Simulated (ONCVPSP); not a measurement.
## Transferability test, ONCV potential for U

ONCVPSP 4.0.1 input, shortened (lines: element, Z, core and valence counts, functional; n l f; lmax; l rc ep ncon nbas qcut; lloc lpopt rc5 dvloc0; l nproj debl; icmod fcfact rcfact), PBEsol, scalar-relativistic:

```
  U 92.00   13    5  -116133      upf
    1    0    2.00
    2    0    2.00
    2    1    6.00
    3    0    2.00
    3    1    6.00
    3    2   10.00
    4    0    2.00
    4    1    6.00
    4    2   10.00
    4    3   14.00
    5    0    2.00
    5    1    6.00
    5    2   10.00
    5    3    3.00
    6    0    2.00
    6    1    6.00
    6    2    1.00
    7    0    2.00
    3
    0    2.70    0.00    4    7    4.50
    1    2.10    0.00    5   10    3.40
    2    3.60    0.00    4    8    4.40
    3    1.85    0.00    3    7    7.60
    4    5    1.20    6.00
    0    2    0.60
    1    2    2.70
    2    1    1.20
    3    1    2.80
    0    0.00    0.00
```

Energies are relative to the spin-unpolarised reference configuration 5f3 6s2 6p6 6d1 7s2; without spin polarisation the order of configurations can differ from experiment. Not all tests gave a result: 1 of 4 tests not solved or not reliable.

```
valence configuration  charge  ΔE all-electron (eV)  error AE − PS (meV)
  5f3 6s2 6p6 6d1 7s1      +1                 6.746                 -4.3
  5f3 6s2 6p6 6d1 7s0      +2                18.779                  -12
5f3 6s2 6p6 6d1 7s1.5    +0.5                 2.740                 -1.7
```

Note: ghosts flagged at negative energy: s at -67.7 eV; GHOST(+) flagged for p at 84.2 eV. A true bound ghost makes a file unfit for plane-wave use.

The ONCVPSP run behind this took 4 s on one thread (processor not recorded).
